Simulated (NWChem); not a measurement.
System: C2H4F2OSi; SMILES [C@@H]([SiH2]F)(C=O)F

NWChem input:

```
start job
memory heap 200 mb stack 900 mb global 1100 mb
geometry units angstroms noautoz
  O     -1.043773    -2.203398     0.331963
  C     -0.924953    -1.205922    -0.321567
  C      0.365828    -0.467483    -0.511882
  F      1.428388    -1.155768     0.019475
  Si     0.376021     1.241005     0.348113
  F     -0.818037     2.123323    -0.314866
  H     -1.793671    -0.717370    -0.838165
  H      0.518807    -0.315426    -1.599091
  H      0.113444     1.073080     1.799284
  H      1.680425     1.897261     0.079973
end
basis spherical
  O library def2-svp
  C library def2-svp
  F library def2-svp
  Si library def2-svp
  H library def2-svp
end
dft
  xc xpbe96 cpbe96
  iterations 150
  vectors input atomic output neutral.movecs
end
task dft energy
charge 1
dft
  odft
  mult 2
  vectors input atomic output cation.movecs
end
task dft energy
```

NWChem printed, in part:

```
             Northwest Computational Chemistry Package (NWChem) 7.3.0
             --------------------------------------------------------

 C1  symmetry detected

                             Geometry "geometry" -> ""
                             -------------------------

 Output coordinates in angstroms (scale by  1.889725989 to convert to a.u.)

  No.       Tag          Charge          X              Y              Z
 ---- ---------------- ---------- -------------- -------------- --------------
    1 O                    8.0000    -0.99050125    -2.22002923     0.40636634
    2 C                    6.0000    -0.93089707    -1.21637400    -0.24578513
    3 C                    6.0000     0.33560064    -0.46688106    -0.53191692
    4 F                    9.0000     1.44176162    -1.15163262    -0.09301665
    5 Si                  14.0000     0.40290789     1.23452202     0.33947498
    6 F                    9.0000    -0.84613223     2.11340306    -0.21843863
    7 H                    1.0000    -1.84132042    -0.73003208    -0.68717880
    8 H                    1.0000     0.40032773    -0.30478264    -1.62648616
    9 H                    1.0000     0.25807897     1.05276053     1.80543204
   10 H                    1.0000     1.67732733     1.90257617    -0.02603774

 Effective nuclear repulsion energy (a.u.)     298.5838173234

  pbe96 is a nonlocal functional; adding pw91lda local functional.

                                 NWChem DFT Module
                                 -----------------

 Summary of "ao basis" -> "ao basis" (spherical)
 ------------------------------------------------------------------------------
       Tag                 Description            Shells   Functions and Types
 ---------------- ------------------------------  ------  ---------------------
 O                          def2-svp                 6       14   3s2p1d
 C                          def2-svp                 6       14   3s2p1d
 F                          def2-svp                 6       14   3s2p1d
 Si                         def2-svp                 8       18   4s3p1d
 H                          def2-svp                 3        5   2s1p

            General Information
            -------------------
          SCF calculation type: DFT
          Wavefunction type:  closed shell.
          No. of atoms     :    10
          No. of electrons :    56
           Alpha electrons :    28
            Beta electrons :    28
          Charge           :     0
          Spin multiplicity:     1
          Use of symmetry is: off; symmetry adaption is: off
          Maximum number of iterations: 150
          AO basis - number of functions:   108
                     number of shells:    50
          Convergence on energy requested:  1.00D-06
          Convergence on density requested:  1.00D-05
          Convergence on gradient requested:  5.00D-04

              XC Information
              --------------
          PerdewBurkeErnzerhof Exchange Functional  1.000
            Perdew 1991 LDA Correlation Functional  1.000 local
           PerdewBurkeErnz. Correlation Functional  1.000 non-local

             Grid Information
             ----------------
          Grid used for XC integration:  medium
          Radial quadrature: Mura-Knowles
          Angular quadrature: Lebedev.
          Tag              B.-S. Rad. Rad. Pts. Rad. Cut. Ang. Pts.
          ---              ---------- --------- --------- ---------
          O                   0.60       49          12.0       434
          C                   0.70       49          11.0       434
          F                   0.50       49          10.0       434
          Si                  1.10       88          10.0       590
          H                   0.35       45          11.0       434
          Grid pruning is: on
          Number of quadrature shells:   513
          Spatial weights used:  Erf1

      Superposition of Atomic Density Guess
      -------------------------------------

 Sum of atomic energies:        -639.26145803

      Non-variational initial energy
      ------------------------------

 Total energy =    -641.349623
 1-e energy   =   -1478.959541
 2-e energy   =     539.026100
 HOMO         =      -0.308373
 LUMO         =      -0.020078

   convergence    iter        energy       DeltaE   RMS-Dens  Diis-err
 ---------------- ----- ----------------- --------- --------- ---------
 d= 0,ls=0.0,diis     1   -641.9537684692 -9.41D+02  3.94D-02  1.72D+00
 d= 0,ls=0.0,diis     2   -640.6757670933  1.28D+00  3.14D-02  1.42D+01
 d= 0,ls=0.0,diis     3   -642.1490955205 -1.47D+00  4.76D-03  1.44D-01
 d= 0,ls=0.0,diis     4   -642.1480265935  1.07D-03  2.53D-03  1.63D-01
 d= 0,ls=0.0,diis     5   -642.1630893685 -1.51D-02  4.23D-04  3.50D-03
  Resetting Diis
 d= 0,ls=0.0,diis     6   -642.1634043535 -3.15D-04  1.24D-04  2.04D-04
 d= 0,ls=0.0,diis     7   -642.1634261529 -2.18D-05  9.91D-05  2.62D-05
 d= 0,ls=0.0,diis     8   -642.1634183915  7.76D-06  6.65D-05  1.11D-04
 d= 0,ls=0.0,diis     9   -642.1634284480 -1.01D-05  1.04D-05  2.74D-06
 d= 0,ls=0.0,diis    10   -642.1634287067 -2.59D-07  3.57D-06  1.93D-07

         Total DFT energy =     -642.163428706749
      One electron energy =    -1481.688133905497
           Coulomb energy =      603.176355060537
    Exchange-Corr. energy =      -62.235467185147
 Nuclear repulsion energy =      298.583817323358

 Numeric. integr. density =       56.000009419362

                       DFT Final Molecular Orbital Analysis
                       ------------------------------------

[...]
```

Level: PBE/def2-SVP, vertical spin-unrestricted ions. The geometry was optimised at PBE0/def2-SVP.
